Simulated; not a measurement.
Reaction (cleavage of the Ge–Al bond): `[CH3][AlH][GeH3]` + `CNBF` → `C[N]([GeH3])BF` + `[CH3][AlH2]`

Computed with an electronic-structure code on PBE0-D4/def2-TZVP structures; ΔE is electronic, products minus reactants. CBS: MP2 limit from def2 TZ/QZ plus the TZ coupled-cluster correction, frozen cores. This one scheme is used for every species. For Ge outer-core shells are correlated without core-valence functions, which leaves a few kJ/mol of doubt a bond. Scalar relativity is left out up to krypton. One conformer a species, not always the lowest.

`[CH3][AlH][GeH3]`:

Cartesian coordinates in Å:
```
C 1.220 -0.489 -1.429
Al 0.460 -0.690 0.356
Ge -1.365 0.805 1.126
H 1.676 0.502 -1.539
H 1.981 -1.238 -1.659
H 0.439 -0.549 -2.194
H 0.992 -1.806 1.359
H -2.633 0.016 1.517
H -1.807 1.846 0.077
H -0.962 1.602 2.386
```

`CNBF`:

Cartesian coordinates in Å:
```
C -0.030 1.145 0.138
N -0.069 -0.151 -0.493
B 0.084 -1.374 0.144
F 0.023 -2.500 -0.580
H -0.972 1.687 0.009
H 0.140 1.017 1.207
H 0.779 1.766 -0.260
H -0.223 -0.140 -1.490
H 0.268 -1.450 1.325
```

`C[N]([GeH3])BF`:

Cartesian coordinates in Å:
```
C -0.719 1.262 0.009
N -0.255 -0.113 -0.060
Ge 1.565 -0.357 0.248
B -1.139 -1.153 -0.339
F -0.697 -2.417 -0.399
H -1.792 1.303 -0.185
H -0.217 1.892 -0.733
H -0.536 1.698 0.997
H 1.907 -1.841 0.141
H 1.869 0.198 1.651
H 2.320 0.480 -0.798
H -2.306 -0.953 -0.532
```

`[CH3][AlH2]`:

Z-matrix (Å, degrees):
```
C
Al 1 1.950
H 1 1.093 2 112.5
H 1 1.093 2 112.6 3 123.1
H 1 1.097 2 109.5 3 -118.4
H 2 1.590 1 120.6 3 29.8
H 2 1.590 1 120.6 3 -151.5
```

```csv
species,MP2/def2-TZVPP energy (Eh)
`[CH3][AlH][GeH3]`,-2359.77225
`CNBF`,-220.28022
`C[N]([GeH3])BF`,-2297.07032
`[CH3][AlH2]`,-282.97488
```

(1) Work out ΔE.

Largest T1 diagnostic among the species: 0.012.

Answers

(1) ΔE = (-2297.07032) + (-282.97488) − (-2359.77225) − (-220.28022) = 0.00727 Eh = +0.20 eV. CCSD(T)/CBS gives +0.31 eV.

From PBE to PBE0 (25 % exact exchange), in def2-TZVPP and without D4, ΔE moves by −0.03 eV. At CCSD(T), def2-SVP lies −0.05 eV from the extrapolated value and def2-TZVPP −0.04 eV. Leaving LDA and LC-ωPBE aside and taking each functional with its dispersion term where it has one, the values, not all of them listed here, spread over 0.25 eV, from B97M-V to PBE-D4. LDA lies −0.05 eV from PBE without D4.

Wall-clock times of runs on species here (7 to 12 atoms): PBE-D4/def2-TZVPP single point (4 runs), 1.3 to 2.3 s each on 2 to 4 threads; LC-wPBE/def2-TZVPP single point (2 runs), 2 to 2.6 s each on 2 to 4 threads; CCSD(T)/def2-SVP single point (4 runs), 0.55 to 10 s each on 2 to 4 threads; B97M-V/def2-TZVPP single point (4 runs), 4.2 to 8 s each on 2 to 4 threads; CCSD(T)/def2-TZVPP single point (4 runs), 3.8 s to 3.3 min each on 2 to 4 threads, plus one NVIDIA H100 GPU for one of the runs; PBE0-D4/def2-TZVP vibrational analysis (4 runs), 36 s to 2.8 min each on 2 to 4 threads. They ran on AMD EPYC 7R13 or Intel Xeon Platinum 8488C (where recorded). Some hosts and some GPUs were shared, and the program was a development build.
